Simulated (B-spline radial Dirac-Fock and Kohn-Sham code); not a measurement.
## Form factor and incoherent scattering function of Rn¹⁰⁺

System: Rn¹⁰⁺, configuration [Xe] 4f14 5d8.

Level of theory: Dirac-Fock densities; an atomic code on a B-spline grid. f₀ is the Fourier transform of the spherical electron density, S the Waller-Hartree incoherent function, and s = sin θ/λ. The electron scattering factor follows from the Mott-Bethe formula f_e = 0.023934 Å⁻¹·(Z − f₀)/s².

```csv
s (Å⁻¹),f₀,S,f_e (Å)
0,76.000,0.000,–
0.05,75.605,0.349,99.520
0.1,74.447,1.342,27.651
0.15,72.608,2.843,14.246
0.2,70.208,4.671,9.449
0.25,67.394,6.658,7.125
0.3,64.318,8.684,5.766
0.35,61.124,10.682,4.860
0.4,57.935,12.628,4.198
0.45,54.844,14.524,3.682
0.5,51.917,16.379,3.263
0.6,46.672,19.970,2.615
0.7,42.249,23.353,2.137
0.8,38.511,26.441,1.776
0.9,35.276,29.190,1.499
1,32.401,31.619,1.283
1.1,29.800,33.788,1.112
1.2,27.431,35.763,0.973
1.4,23.365,39.329,0.765
1.6,20.194,42.543,0.615
1.8,17.841,45.486,0.503
2,16.134,48.186,0.418
2.5,13.385,53.846,0.278
3,11.275,57.957,0.199
3.5,9.318,60.911,0.150
4,7.677,63.152,0.117
5,5.647,66.418,0.077
6,4.702,68.684,0.054
```

f₀ starts at the number of electrons, 76, and has fallen to half at s ≈ 0.82 Å⁻¹. The sum of ⟨r²⟩ over the electrons is 21.58 bohr². For an ion f_e diverges as s goes to zero, because of the net charge.

Values without a named source are computed, but for edge energies of neutral atoms, which are taken from tables.
